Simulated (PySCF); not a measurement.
C₃H₈SSi.
InChI=1S/C3H8SSi/c5-4-3-1-2-3/h3H,1-2H2,5H3

Torsions of this conformer, `[SiH3:1][S:2][CH:3]1[CH2:4][CH2:5]1`: Si1–S2–C3–C4 142°.

The closed-shell ground state was solved at several levels (PySCF, density fitting, gas phase, non-relativistic). Isolated species at its PBE0-D3(BJ)/def2-SVP geometry (one conformer only).

| level | basis functions | total energy (Eh) | HOMO (eV) | LUMO (eV) | gap (eV) | dipole (D) |
| --- | --- | --- | --- | --- | --- | --- |
| CAM-B3LYP/def2-SVPD | 175 | -806.4473 | -8.24 | 1.01 | 9.25 | 1.60 |
| wB97X-D/pcSseg-2 | 306 | -806.8356 | -8.78 | 1.84 | 10.62 | 1.62 |

Estimate the row for PBE0/pcSseg-1, a basis of 139 functions; the other rows only guide the guess.

Total energy -806.3481 Eh, HOMO -6.97 eV, LUMO 0.35 eV, gap 7.32 eV, dipole 1.64 D.

Over all these levels, which gives the widest orbital gap and which the narrowest?

wB97X-D/pcSseg-2 (range-separated hybrid) has the widest, 10.62 eV, and PBE0/pcSseg-1 (global hybrid, 25 % exact exchange) the narrowest, 7.32 eV. Functional and basis both differ between the two, so the spread mixes both effects.

How far do the dipole and the HOMO energy spread over the levels?

The dipole runs from 1.60 to 1.64 D (mean 1.62 D) and the HOMO from -8.78 to -6.97 eV.

Note: wB97X-D ran without an empirical dispersion term, which enters the total energy and its gradient alone.

Wall-clock times with 13 atoms in the input: PBE0/pcSseg-1 NMR shielding, 11 s; wB97X-D/pcSseg-2 NMR shielding, 46 s; TDDFT CAM-B3LYP/def2-SVPD, 54 s. They ran on one thread of AMD EPYC 7R43. Each time covers all that its run computed. The hosts were shared, so the times are rough.
